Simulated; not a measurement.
Input (RI-MP2/cc-pVQZ): A basis named .json is the Basis Set Exchange file of that set.

Input:
```yaml
crystal:
  periodic: [false, false, false]
  atoms:
    - {symbol: Ga, position_ang: [0.03908312, 0.00901922, 0.02739589]}
    - {symbol: H, position_ang: [-0.34102489, -1.49850867, -0.35503713]}
    - {symbol: H, position_ang: [-0.87055175, 1.21891281, -0.49423555]}
basis:
  gaussian:
    orbitals: cc-pVQZ
    fitting: {mean_field: def2-universal-jkfit, correlation: cc-pVQZ-RIFIT.json}
magnetization: {spin_polarized: true, initial_magnetization: 1}
correlation: {method: mp2, electrons: outside_noble_gas}
```

Output:

```
WARN dft: RAYON_NUM_THREADS=1 ignored (pool sized by the plan → 1); use --threads N
Functional definition: HF
integrals: 0.05 GiB planned
302 factors; integrals over basis functions are off by at most 6.6e0 eV
336 factors; integrals over basis functions are off by at most 1.3e2 eV
mean field: 0.24 GiB planned
mean field evaluation 1: about -52364.9557 eV, gradient 6.7e0 eV
mean field evaluation 2: about -52365.5151 eV, gradient 2.8e0 eV
mean field evaluation 4: about -52365.6459 eV, gradient 4.3e-1 eV
mean field evaluation 8: about -52365.6520 eV, gradient 9.1e-7 eV
mean field -52365.65198485 eV, -1924.4022157295 hartree, gradient 9.1e-7 eV, S^2 0.756014; 0 other end points of the search recorded, 0 dependent functions left out
14 core orbitals not correlated
reference -52365.65198485 eV, -1924.4022157295 hartree; 3, 2 occupied and 111, 112 virtual orbitals, 336 factors
second order -1.94324021 eV of doubles, -0.00000000 eV of singles
Total energy: -52367.59522507 eV, -1924.4736284902 hartree
```
